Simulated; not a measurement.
Reactions of `B[N]1[CH2][AlH]1`.

Program: an electronic-structure code. Geometries: PBE0-D4/def2-TZVP. ΔE: electronic, gas phase. CCSD(T)/CBS is the MP2 limit (def2-TZVPP, def2-QZVPP) plus CCSD(T) − MP2 in def2-TZVPP, frozen cores. This one scheme is used for every species, atoms too. Functionals use def2-TZVPP. Open shells (•) are unrestricted, without spin–orbit coupling. Spin–orbit coupling would lower the free atoms: a little for Al, B, C. For Br, Ge, Se outer-core shells are correlated without core-valence functions, so the limit isn't a true one: a few kJ/mol of doubt a bond, and 10 to 20 or more in all where bonds break to atoms. Scalar relativity is left out up to krypton. Each species was taken in one conformer, which may not be the lowest.

```
                                                                        reaction  CCSD(T)/def2-SVP (kcal/mol)  LDA (SPW92) (kcal/mol)
                                     `B[N]1[CH2][AlH]1` → `[NH2][Al]1[BH][CH2]1`                          2.8                    -4.9
                                  `B[N]1[CH2][AlH]1` → Al• + B• + C• + 5 H• + N•                        700.8                   847.1
                        `B[N]1[CH2][AlH]1` + `C=N` → `BN=C` + `[CH2]1[NH][AlH]1`                          4.6                    -2.7
      `B[N]1[CH2][AlH]1` + `[GeH3][Br]` → `[BH2][GeH2][Br]` + `[CH2]1[NH][AlH]1`                         39.8                    37.9
               `B[N]1[CH2][AlH]1` + `O=C[SeH]` → `B[Se]C=O` + `[CH2]1[NH][AlH]1`                         13.7                    12.1
`B[N]1[CH2][AlH]1` + `C1[SiH2][SiH2]1` → `BC1[SiH2][SiH2]1` + `[CH2]1[NH][AlH]1`                         22.0                    18.1
                                     `B[N]1[CH2][AlH]1` → `[BH2][Al]1[CH2][NH]1`                         40.6                    38.9
  `B[N]1[CH2][AlH]1` + `[SiH3]N[SiH3]` → `BN([SiH3])[SiH3]` + `[CH2]1[NH][AlH]1`                          2.6                     3.2
            `B[N]1[CH2][AlH]1` + `CCO[SiH3]` → `B[SiH2]OCC` + `[CH2]1[NH][AlH]1`                         43.1                    40.4
```

Problem. Give the CCSD(T)/CBS values in the same order. (Best estimate.)

Solution. The program gave: -2.2, 739.8, 5.2, 34.7, 10.4, 18.8, 38.2, 3.0, 39.6 kcal/mol.

Largest T1 diagnostic: 0.018, for Al•.

Wall-clock times of runs on species here (5 to 14 atoms): PBE0-D4/def2-TZVPP single point (16 runs), 0.8 to 4.5 s each on 2 to 4 threads; CCSD(T)/def2-SVP single point (16 runs), 0.6 to 9 s each on 2 to 4 threads; MP2/def2-QZVPP single point (14 runs), 4.4 to 35 s each on 2 to 4 threads; PBE0-D4/def2-TZVP relaxation (16 runs), 4.6 to 74 s each on 2 to 4 threads; CCSD(T)/def2-TZVPP single point (16 runs), 2.5 s to 7.1 min each on 2 to 4 threads, plus one NVIDIA H100 GPU for one of the runs; PBE0-D4/def2-TZVP vibrational analysis (16 runs), 11 s to 3.8 min each on 2 to 4 threads. They ran on various AMD EPYC and Arm Neoverse processors (where recorded). Some hosts and some GPUs were shared with other jobs. The program was a development build.
